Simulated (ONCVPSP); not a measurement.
LDA (Perdew-Zunger) ONCV dataset for Ga, fully relativistic all-electron reference.

The input file (ONCVPSP 4.0.1):

```
# ATOM AND REFERENCE CONFIGURATION
# atsym  z   nc   nv     iexc    psfile
  Ga 31.00    3    5        3      upf
#
#   n    l    f
    1    0    2.00
    2    0    2.00
    2    1    6.00
    3    0    2.00
    3    1    6.00
    3    2   10.00
    4    0    2.00
    4    1    1.00
#
# PSEUDOPOTENTIAL AND OPTIMIZATION
# lmax
    3
#
#   l,   rc,      ep,       ncon, nbas, qcut
    0    0.90    0.00    3    8   13.10
    1    1.30    0.00    4    7   12.50
    2    1.20    0.00    5   10   11.50
    3    1.05    0.04    5    8    9.70
#
# LOCAL POTENTIAL
# lloc, lpopt,  rc(5),   dvloc0
    4    5    0.70    4.00
#
# VANDERBILT-KLEINMAN-BYLANDER PROJECTORs
# l, nproj, debl
    0    3    2.60
    1    2    3.10
    2    3    2.50
    3    3    0.50
#
# MODEL CORE CHARGE
# icmod, fcfact, rcfact
    1    0.65    0.00
#
# LOG DERIVATIVE ANALYSIS
# epsh1, epsh2, depsh
   -7.00    5.00    0.04
#
# OUTPUT GRID
# rlmax, drl
    6.00    0.01
#
# TEST CONFIGURATIONS
# ncnf
    4
# nvcnf
#   n    l    f
    5
    3    0    2.00
    3    1    6.00
    3    2   10.00
    4    0    2.00
    4    1    0.00
#
    5
    3    0    2.00
    3    1    6.00
    3    2   10.00
    4    0    1.00
    4    1    0.00
#
    5
    3    0    2.00
    3    1    6.00
    3    2   10.00
    4    0    0.00
    4    1    0.00
#
    5
    3    0    2.00
    3    1    6.00
    3    2    9.00
    4    0    2.00
    4    1    1.00
#
```

Command:

```bash
oncvpspr.x < Ga.dat > Ga.out
```

Resulting log (shortened: citation, most of the input echo, consistency checks and plot data are left out):

```
[... start of the log left out ...]
 for l=   3

    Fraction of norm inside rc  0.000000
    Optimizing pswf for qcut=   9.68 a_B^-1,  ecut=  46.88 Ha
    Residual kinetic energy error=  1.19D-06 Ha

    Energy error per electron        Cutoff
         Ha          eV             Ha
         0.01000     0.27211        0.01
         0.00100     0.02721        0.06
         0.00010     0.00272        0.18
         0.00001     0.00027        0.45

Calculating optimized projector #   2

 for l=   3

    Fraction of norm inside rc  0.000156
    Optimizing pswf for qcut=   9.68 a_B^-1,  ecut=  46.88 Ha
    Residual kinetic energy error=  1.22D-06 Ha

    Energy error per electron        Cutoff
         Ha          eV             Ha
         0.01000     0.27211        1.50
         0.00100     0.02721        3.94
         0.00010     0.00272       12.62
         0.00001     0.00027       29.28

Calculating optimized projector #   3

 for l=   3

    Fraction of norm inside rc  0.000974
    Optimizing pswf for qcut=   9.68 a_B^-1,  ecut=  46.88 Ha

optimize: ERROR ps0norm > uunorm, code will stop
```

The run stopped because the continuity conditions at rc already need more norm inside rc than the all-electron wave has, so norm conservation cannot be met.

The run took about 6.7 s on one core of a shared server CPU.
